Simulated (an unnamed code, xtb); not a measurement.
One start relaxed at several levels (xtb for GFN2-xTB, else the unnamed code in def2-TZVP; the unnamed code runs restricted): C2H11NSi2 (intended: SMILES CC(N)([SiH3])[SiH3]), all coordinates scaled by 1.20.

```xyz
16

C     -1.9186     0.1154     0.2089
C     -0.0832     0.2334     0.1964
N      0.4214     1.7153     0.9969
Si     0.6738     0.1819    -1.9366
Si     0.7845    -1.5369     1.2953
H     -2.3765     0.1483     1.4611
H     -2.4562     1.1392    -0.4555
H     -2.3268    -1.0184    -0.3638
H      1.6732     1.8078     0.9544
H     -0.0365     2.7020     0.3693
H      0.1631    -1.3200    -2.7097
H      2.4359     0.2761    -1.9409
H      0.0123     1.5536    -2.8276
H      0.2134    -1.5292     2.9647
H      2.5464    -1.4374     1.2793
H      0.2738    -3.0314     0.5080
```
Charge 0, spin multiplicity 1.

Bonds are judged by distance (1.2 times the sum of covalent radii, 1.32 for bridging hydrogen, 1.5 where pieces are held stiffly; atoms across a flat four-ring of two O, N, S or halogen bridges, and doubly bridged s-block atoms, are not joined).

| level | first stationary point | lowering from it (kcal/mol) | final structure | point group | C–C bonds (Å) | C–N bonds (Å) | C–Si bonds (Å) | lowest mode (cm⁻¹) | rough cost (core-s, shared machine) |
|---|---|---|---|---|---|---|---|---|---|
| GFN2-xTB | minimum | 0.0 | same bonds | C1 | 1.528 | 1.477 | 1.916 to 1.919 | 127 | - |
| PBE | minimum | 0.0 | same bonds | C1 | 1.537 | 1.490 | 1.905 to 1.912 | 126 | 700 |
| PBE0 | minimum | 0.0 | same bonds | C1 | 1.528 | 1.477 | 1.892 to 1.897 | 128 | 2000 |

GFN2-xTB: Another start of this set ends 0.65 kcal/mol lower at this level (same bonds; that end against this one: another conformation, C–C–N–H torsions 59° against 56/175°; Cs).
PBE0: Another start of this set ends 0.44 kcal/mol lower at this level (same bonds; that end against this one: another conformation, C–C–N–H torsions 60° against 59/178°; Cs).
